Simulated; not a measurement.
The gradient vanishes at this geometry of [TiCl3(OH)]+.

```xyz
6

Ti     0.0172     0.0338    -0.3075
Cl    -1.0145    -1.7231    -1.2019
Cl    -1.1107     1.7552    -1.1312
Cl     2.0575    -0.0709    -1.1657
O      0.0215     0.0081     1.4154
H      0.0291    -0.0030     2.3909
```
Charge +1, spin multiplicity 2.

Q: A frequency calculation with PBE/def2-TZVP, unrestricted follows. What does it show?

A: First-order saddle, 46i cm⁻¹. Modes (cm⁻¹): 46i, 43, 114, 142, 152, 252, 279, 359, 360, 379, 853, 3695. The lowest imaginary mode moves mainly Cl2, Cl3, Cl4, H6, Ti1. Stepping along it and relaxing lowers the energy by 5.76 kJ/mol: the bonds are kept, in a shape that is four-coordinate with largest angles of 115° and 115° (that point against this one: Cl–Ti 2.14/2.27 against 2.22/2.23 Å; sorted bond angles differing by up to 27°, perhaps another electronic state), and the point group is then Cs (minimum). At the final point <S²> = 0.76. The multiplicity was held at 2; other spin states were not compared, and one may lie lower.
